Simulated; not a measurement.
Reactions of `NB(F)[SeH]`.

Calculated with an electronic-structure code (gas phase, PBE0-D4/def2-TZVP geometries, no zero-point term in ΔE). CCSD(T)/CBS adds triple-zeta CCSD(T) − MP2 to the extrapolated MP2 energy (def2 sets, frozen cores). This one scheme is used for every species. DFT in def2-TZVPP. For Ge, Se outer-core shells are correlated without core-valence functions, which leaves a few kJ/mol of doubt a bond. Scalar relativity is left out up to krypton. One conformer a species, not always the lowest. Close contacts that the SMILES don't draw, and that count in the energies: Se···B 2.25 Å in `B[SiH](F)[SeH]`.

```json
{"reaction": "`NB(F)[SeH]` + HCl → `NB(F)Cl` + H₂Se", "MP2/CBS(def2) (kJ/mol)": "-30", "ωB97M-V (kJ/mol)": "-37", "PBE0-D4 (kJ/mol)": "-34", "ωB97X-V (kJ/mol)": "-36", "CCSD(T)/CBS(def2) (kJ/mol)": "-31"}
{"reaction": "`NB(F)[SeH]` + `B[SiH2]F` → `B[SiH](F)[SeH]` + `NBF`", "MP2/CBS(def2) (kJ/mol)": "-47", "ωB97M-V (kJ/mol)": "-44", "PBE0-D4 (kJ/mol)": "-54", "ωB97X-V (kJ/mol)": "-33", "CCSD(T)/CBS(def2) (kJ/mol)": "-38"}
{"reaction": "`NB(F)[SeH]` + CH₃OH → `COB(N)F` + H₂Se", "MP2/CBS(def2) (kJ/mol)": "-64", "ωB97M-V (kJ/mol)": "-75", "PBE0-D4 (kJ/mol)": "-67", "ωB97X-V (kJ/mol)": "-73", "CCSD(T)/CBS(def2) (kJ/mol)": "-70"}
{"reaction": "`NB(F)[SeH]` + `[CH3][GeH2][Cl]` → `[CH3][GeH]([Cl])[SeH]` + `NBF`", "MP2/CBS(def2) (kJ/mol)": "-21", "ωB97M-V (kJ/mol)": "-18", "PBE0-D4 (kJ/mol)": "-18", "ωB97X-V (kJ/mol)": "-17", "CCSD(T)/CBS(def2) (kJ/mol)": "-19"}
{"reaction": "`NB(F)[SeH]` + `F[SiH](F)[SeH]` → `F[Si](F)([SeH])[SeH]` + `NBF`", "MP2/CBS(def2) (kJ/mol)": "-20", "ωB97M-V (kJ/mol)": "-19", "PBE0-D4 (kJ/mol)": "-20", "ωB97X-V (kJ/mol)": "-17", "CCSD(T)/CBS(def2) (kJ/mol)": "-18"}
{"reaction": "`NB(F)[SeH]` + `[SiH3]N[SiH3]` → `[SiH3]N[SiH2][SeH]` + `NBF`", "MP2/CBS(def2) (kJ/mol)": "-29", "ωB97M-V (kJ/mol)": "-26", "PBE0-D4 (kJ/mol)": "-26", "ωB97X-V (kJ/mol)": "-23", "CCSD(T)/CBS(def2) (kJ/mol)": "-27"}
{"reaction": "`NB(F)[SeH]` + `C[SiH2]O` → `C[SiH2]OB(N)F` + H₂Se", "MP2/CBS(def2) (kJ/mol)": "-69", "ωB97M-V (kJ/mol)": "-80", "PBE0-D4 (kJ/mol)": "-73", "ωB97X-V (kJ/mol)": "-79", "CCSD(T)/CBS(def2) (kJ/mol)": "-76"}
{"reaction": "`NB(F)[SeH]` + `[Cl][GeH]([Cl])[Cl]` → `[Cl][Ge]([Cl])([Cl])[SeH]` + `NBF`", "MP2/CBS(def2) (kJ/mol)": "-15", "ωB97M-V (kJ/mol)": "-11", "PBE0-D4 (kJ/mol)": "-12", "ωB97X-V (kJ/mol)": "-9", "CCSD(T)/CBS(def2) (kJ/mol)": "-11"}
{"reaction": "`NB(F)[SeH]` + `F[SiH]1CO1` → `F[Si]1([SeH])CO1` + `NBF`", "MP2/CBS(def2) (kJ/mol)": "-19", "ωB97M-V (kJ/mol)": "-18", "PBE0-D4 (kJ/mol)": "-19", "ωB97X-V (kJ/mol)": "-17", "CCSD(T)/CBS(def2) (kJ/mol)": "-18"}
```

Largest T1 diagnostic: 0.013, for `F[SiH]1CO1`.

Wall-clock times of runs on species here (2 to 13 atoms): PBE0-D4/def2-TZVPP single point (21 runs), 0.2 to 7 s each on 2 to 4 threads, plus one NVIDIA H100 GPU for one of the runs; wB97X-V/def2-TZVPP single point (21 runs), 0.6 to 13 s each on 2 to 4 threads, plus one NVIDIA H100 GPU for one of the runs; PBE0-D4/def2-TZVP relaxation (21 runs), 0.65 to 63 s each on 2 to 4 threads, plus one NVIDIA H100 GPU for 2 of the runs; PBE0-D4/def2-TZVP vibrational analysis (16 runs), 1.5 s to 2.9 min each on 2 to 4 threads. They ran on various AMD EPYC, Arm Neoverse and Intel Xeon processors (where recorded). Some hosts and some GPUs were shared, so the times are rough. The program was a development build.
